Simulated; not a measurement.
Values are calculated unless marked as measured or tabulated.
Cd38+, 10 electrons, occupied as [Ne] (the NIST ground configuration). Code: a radial shooting solver on a logarithmic mesh with Libxc functionals. Model: non-relativistic Kohn-Sham, SCAN, spin-polarised, spherical densities, point nucleus; meta-GGA in the generalised Kohn-Sham scheme; relativity is left out, which matters for an element this heavy.

Local quantities along the radius. ELF = 1/(1 + alpha^2) is the electron localisation function; alpha = (tau - tau_W)/tau_unif compares the Pauli kinetic energy density with that of the uniform gas (summed over spins); s = |grad rho|/(2 (3 pi^2)^(1/3) rho^(4/3)) is the reduced gradient; 4 pi r^2 rho is in e/bohr.

r (bohr)    ELF    alpha       s  4 pi r^2 rho
0.002048  1.000  0.01887  0.3902         3.307
0.002481  1.000  0.01996  0.3955         4.658
0.00303   1.000  0.02143  0.4024         6.592
0.003672  0.999  0.02328  0.4106         9.101
0.004449  0.999  0.02575  0.4206         12.40
0.00539   0.999  0.02911  0.4331         16.64
0.006531  0.999  0.03377  0.4485         21.90
0.007914  0.998  0.04045  0.4677         28.18
0.009589  0.997  0.05035  0.4917         35.27
0.01162   0.996  0.06560  0.5216         42.71
0.01408   0.992  0.09026  0.5587         49.74
0.01706   0.983   0.1322  0.6041         55.32
0.02067   0.959   0.2074  0.6570         58.41
0.02525   0.888   0.3551  0.7144         58.25
0.03059   0.723   0.6185  0.7527         55.16
0.03706   0.478    1.044  0.7339         50.87
0.04491   0.319    1.461  0.6154         48.09
0.05441   0.315    1.476  0.4351         49.34
0.06593   0.459    1.086  0.3184         55.13
0.07989   0.672   0.6981  0.3210         62.55
0.0968    0.810   0.4837  0.4107         66.05
0.1173    0.867   0.3918  0.5618         60.78
0.1421    0.875   0.3784  0.7908         46.50
0.1736    0.835   0.4438   1.182         27.61
0.2103    0.712   0.6361   1.863         12.66
0.2548    0.430    1.152   3.223         4.169
0.3088    0.117    2.749   6.290        0.9234
0.3741    0.012    9.114   14.26        0.1269
0.4533    0.000    44.75   38.93      0.009801

On this mesh the ELF has minima near r = 0.049 bohr, which separate the shells, and maxima near 0.13 (0.88).

Self-consistent cycle (total energy in hartree, residual of the potential): 1: -4193.782185, 6e+01; 2: -4198.725576, 4e+01; 3: -4203.230033, 2e+00; 4: -4203.230490, 2e+00; 5: -4203.230734, 2e-02; 6: -4203.230735, 3e-03; 7: -4203.230735, 3e-04; 8: -4203.230735, 4e-06.

Cost: the run behind this took 0.08 s of wall time on one thread of Arm Neoverse N1. The host was shared with other jobs.
